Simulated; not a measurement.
Calculated with an electronic-structure code (gas phase, PBE0-D4/def2-TZVP geometries, no zero-point term in ΔE). CCSD(T)/CBS adds triple-zeta CCSD(T) − MP2 to the extrapolated MP2 energy (def2 sets, frozen cores). For Ge outer-core shells are correlated without core-valence functions, which leaves a few kJ/mol of doubt a bond. Scalar relativity is left out up to krypton. Each species was taken in one conformer, which may not be the lowest.

Consider the redistribution: `FBO[SiH2][SiH3]` + `C[O][GeH]([Cl])[O]C` → `[SiH3][SiH2]OBCl` + `C[O][GeH]([F])[O]C`.

| species | CCSD(T)/CBS(def2) energy (Eh) |
| --- | --- |
| `FBO[SiH2][SiH3]` | -781.66498 |
| `C[O][GeH]([Cl])[O]C` | -2766.62100 |
| `[SiH3][SiH2]OBCl` | -1141.62913 |
| `C[O][GeH]([F])[O]C` | -2406.63103 |

Question: Work out ΔE.

Answer: ΔE = (-1141.62913) + (-2406.63103) − (-781.66498) − (-2766.62100) = 0.02582 Eh = +0.70 eV.

Largest T1 diagnostic among the species: 0.013.

In def2-TZVPP, CCSD(T) changes the Hartree–Fock value by −0.07 eV (the triples alone add −0.01 eV) and MP2 changes it by −0.07 eV. From PBE to PBE0 (25 % exact exchange), in def2-TZVPP and without D4, ΔE moves by +0.03 eV.

Wall-clock times of runs on species here: CCSD(T)/def2-TZVPP single point (4 runs), 7.5 s to 2.5 min each. They ran on 2 to 4 threads of various AMD EPYC, Arm Neoverse and Intel Xeon processors, plus one NVIDIA H100 GPU for 2 of the runs. Shared hosts and GPUs; development build.
